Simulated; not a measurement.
Yb2+, 68 electrons, occupied as [Xe] 4f14. Calculated with a radial shooting solver on a logarithmic mesh with Libxc functionals: scalar-relativistic Kohn-Sham, SCAN, spin-unpolarised, spherical densities, finite nucleus; meta-GGA in the generalised Kohn-Sham scheme; Fermi nuclear charge, rms radius 5.3108 fm.

Radial electron density D(r) = 4 pi r^2 rho(r):

```
   r/bohr * D(r) (the largest magnitude, 127, reaches the edge; | marks zero)
 0.001906 |      *
 0.002184 |       *
 0.002522 |         *
 0.002889 |           *
 0.003337 |              *
 0.003823 |                 *
 0.004415 |                    *
 0.005058 |                       *
 0.005795 |                          *
 0.006693 |                              *
 0.007668 |                                 *
 0.008855 |                                    *
  0.01015 |                                      *
  0.01172 |                                        *
  0.01342 |                                        *
  0.01538 |                                        *
  0.01776 |                                      *
  0.02035 |                                     *
   0.0235 |                                    *
  0.02692 |                                   *
  0.03109 |                                     *
  0.03562 |                                        *
  0.04081 |                                            *
  0.04714 |                                                 *
    0.054 |                                                     *
  0.06237 |                                                      *
  0.07145 |                                                    *
  0.08252 |                                               *
  0.09454 |                                           *
   0.1083 |                                         *
   0.1251 |                                          *
   0.1433 |                                              *
   0.1655 |                                                 *
   0.1896 |                                               *
    0.219 |                                        *
   0.2509 |                               *
   0.2874 |                        *
    0.332 |                       *
   0.3803 |                         *
   0.4392 |                           *
   0.5032 |                           *
   0.5812 |                      *
   0.6658 |                 *
   0.7628 |            *
    0.881 |        *
    1.009 |      *
    1.166 |     *
    1.335 |    *
    1.542 |  *
    1.767 | *
    2.024 |*
    2.338 |*
    2.679 *
    3.093 *
    3.544 *
    4.093 *
    4.689 *
```

D(r) has 4 maxima, at r = 0.0134, 0.0604, 0.170, 0.457 bohr, and minima at 0.0257, 0.110, 0.322 bohr, inside which lie 1.91, 11.11, 29.64 electrons.

Timing: the calculation behind this took 0.12 s of wall time on one thread (processor not recorded).
